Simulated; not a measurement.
Basis-set extrapolation for C2H6OSSi, SMILES `OC1(S)C[SiH2]1` (PBE0-D4/def2-TZVP geometry, frozen core). Multiplicity 1, RHF reference.

```
                      def2-TZVPP   def2-QZVPP
                 HF  -840.575719  -840.603146
    MP2 correlation    -0.877365    -0.943247
CCSD(T) correlation    -0.963711      not run
```

Energies in hartree. Use E(X) = E(∞) + A·exp(−7.88·√X) for Hartree–Fock and E(X) = E(∞) + B·X^(−2.97) for correlation, with X = 3 and 4, and add CCSD(T) minus MP2 of the smaller set to the MP2 limit.

Problem. What is the CCSD(T) energy at the basis-set limit?

Solution. HF limit: -840.603146 + (-0.027427) × 0.13774 = -840.60692. MP2 limit: -0.943247 + (-0.065882) × 0.74074 = -0.99205. Higher-order term: -0.963711 − (-0.877365) = -0.08635. Total: -841.68532 hartree, 383.0 kJ/mol below CCSD(T)/def2-TZVPP.

Wall times of runs on this molecule (11 atoms): PBE0-D4/def2-TZVPP single point, 3.9 s; PBE0-D4/def2-TZVP vibrational analysis, 3.1 min. They ran on 4 threads of Arm Neoverse V2. The hosts were shared, so the times are rough. The program was a development build.
